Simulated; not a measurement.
Ds, configuration [Rn] 5f14 6d9 7s1 (a chosen configuration; the ground configuration is not known).

Calculated with a radial shooting solver on a logarithmic mesh with Libxc functionals: Dirac Kohn-Sham, PW91, spin-unpolarised, spherical densities, finite nucleus; open shells are shared between the two j in proportion to 2j + 1; Fermi nuclear charge, rms radius 6.05 fm (estimated from 0.836 A^(1/3) + 0.57 fm).

Energy parts (hartree):
part                        energy
total                  -45064.9948
kinetic                 63031.4569
electron-nucleus      -123607.1638
Hartree                 16191.4328
exchange-correlation     -680.7206

Orbitals (lengths in bohr, moments of r in powers of bohr; <r^-3> diverges for s and p1/2; r(max) is where P^2 peaks; r(90%) holds 90 % of the orbital's charge):
| orbital | occ. | eigenvalue (hartree) | <r^2> | <r^-3> | r(max) | r(90%) | small-component weight |
|---|---|---|---|---|---|---|---|
| 1s1/2 | 2 | -6695.821 | 0.0001504 | - | 0.005544 | 0.0193 | 1.96e-01 |
| 2s1/2 | 2 | -1348.029 | 0.002141 | - | 0.03588 | 0.0673 | 4.83e-02 |
| 2p1/2 | 2 | -1312.904 | 0.001388 | - | 0.02367 | 0.0569 | 4.89e-02 |
| 2p3/2 | 4 | -953.2617 | 0.002537 | 69100 | 0.03533 | 0.0743 | 3.74e-02 |
| 3s1/2 | 2 | -358.9925 | 0.01411 | - | 0.1030 | 0.164 | 1.69e-02 |
| 3p1/2 | 2 | -341.7325 | 0.01234 | - | 0.09383 | 0.156 | 1.70e-02 |
| 3p3/2 | 4 | -255.1716 | 0.01831 | 18610 | 0.1165 | 0.188 | 1.36e-02 |
| 3d3/2 | 4 | -227.9109 | 0.01342 | 3369 | 0.08816 | 0.166 | 1.35e-02 |
| 3d5/2 | 6 | -212.7731 | 0.01495 | 2277 | 0.09374 | 0.175 | 1.28e-02 |
| 4s1/2 | 2 | -101.1749 | 0.06356 | - | 0.2282 | 0.340 | 6.56e-03 |
| 4p1/2 | 2 | -92.75294 | 0.06174 | - | 0.2225 | 0.338 | 6.49e-03 |
| 4p3/2 | 4 | -68.28541 | 0.08599 | 5407 | 0.2640 | 0.396 | 5.17e-03 |
| 4d3/2 | 4 | -55.10885 | 0.08191 | 953.9 | 0.2501 | 0.394 | 4.94e-03 |
| 4d5/2 | 6 | -51.07876 | 0.08888 | 622.0 | 0.2609 | 0.409 | 4.67e-03 |
| 4f5/2 | 6 | -33.76413 | 0.07670 | 168.1 | 0.2139 | 0.393 | 4.31e-03 |
| 4f7/2 | 8 | -32.58799 | 0.07977 | 152.8 | 0.2184 | 0.400 | 4.20e-03 |
| 5s1/2 | 2 | -25.51650 | 0.2480 | - | 0.4561 | 0.663 | 2.45e-03 |
| 5p1/2 | 2 | -21.79140 | 0.2581 | - | 0.4607 | 0.680 | 2.35e-03 |
| 5p3/2 | 4 | -14.90204 | 0.3571 | 1514 | 0.5397 | 0.799 | 1.81e-03 |
| 5d3/2 | 4 | -9.45961 | 0.4076 | 239.2 | 0.5597 | 0.865 | 1.57e-03 |
| 5d5/2 | 6 | -8.47374 | 0.4436 | 152.5 | 0.5824 | 0.903 | 1.46e-03 |
| 6s1/2 | 2 | -4.30453 | 1.067 | - | 0.9142 | 1.38 | 6.96e-04 |
| 6p1/2 | 2 | -3.00992 | 1.239 | - | 0.9642 | 1.50 | 6.02e-04 |
| 5f5/2 | 6 | -2.13039 | 0.6485 | 29.23 | 0.6347 | 1.13 | 1.02e-03 |
| 5f7/2 | 8 | -1.93344 | 0.6821 | 26.01 | 0.6478 | 1.16 | 9.82e-04 |
| 6p3/2 | 4 | -1.66809 | 1.895 | 271.5 | 1.164 | 1.86 | 3.97e-04 |
| 7s1/2 | 1 | -0.29747 | 8.032 | - | 2.228 | 3.92 | 8.89e-05 |
| 6d3/2 | 3.6 | -0.27065 | 3.986 | 23.04 | 1.443 | 2.83 | 1.99e-04 |
| 6d5/2 | 5.4 | -0.18208 | 4.942 | 12.92 | 1.543 | 3.18 | 1.64e-04 |
| 7p1/2 | 0 | -0.08768 | 15.99 | - | 2.790 | 5.78 | 4.33e-05 |

The highest occupied level is 6d5/2 at -4.955 eV. The electron density at the nucleus is 2.917e+07 e/bohr^3. The density falls to 0.001 e/bohr^3 at r = 4.45 bohr.

Run time: the calculation behind this took 0.22 s of wall time on one thread of Arm Neoverse V2. The host was shared, so the time is rough.
